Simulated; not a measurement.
Results of a calculation; reference values are marked as such.
Ra XXX, configuration [Kr] 4d10 4f13. Code: a radial shooting solver on a logarithmic mesh with Libxc functionals. Model: scalar-relativistic Kohn-Sham, r2SCAN, spin-polarised, spherical densities, finite nucleus; open shells are filled with parallel spins first (spin-orbit coupling, left out, can overturn this in heavy ions); meta-GGA in the generalised Kohn-Sham scheme; Fermi nuclear charge, rms radius 5.7211 fm. Some entries of the table are withheld. Estimate them.

orbital,occ.,eigenvalue (eV),<r> (bohr),<r^2> (bohr^2)
1s down,1,-105100.3,0.01456,0.0002963
1s up,1,-105100.3,0.01456,0.0002963
2s up,1,-20036.52,0.06117,0.004449
2s down,1,-20036.50,0.06117,0.004449
2p up,3,-17020.79,0.05637,0.003893
2p down,3,-17020.76,0.05637,0.003893
3s up,1,-5598.289,0.1575,0.02840
3s down,1,-5596.739,0.1575,0.02839
3p up,3,-4746.872,0.1607,0.02997
3p down,3,-4745.260,0.1607,0.02996
3d up,5,-3956.385,0.1459,0.02489
3d down,5,-3955.162,0.1459,0.02487
4s up,1,-1971.628,0.3399,0.1301
4s down,1,-1969.427,0.3400,0.1302
4p up,3,-1687.620,0.3620,0.1484
4p down,3,-1685.568,0.3621,0.1485
4d up,5,-1383.766,0.3728,(1)
4d down,5,-1381.703,0.3730,(2)
4f up,7,-1058.763,0.3642,0.1534
4f down,6,-1056.411,0.3645,0.1537

Answer. 
(1) 4d up <r^2> (bohr^2): 0.1593
(2) 4d down <r^2> (bohr^2): 0.1594

Cost: the run behind this needed 0.24 s (wall time) on one thread (processor not recorded).
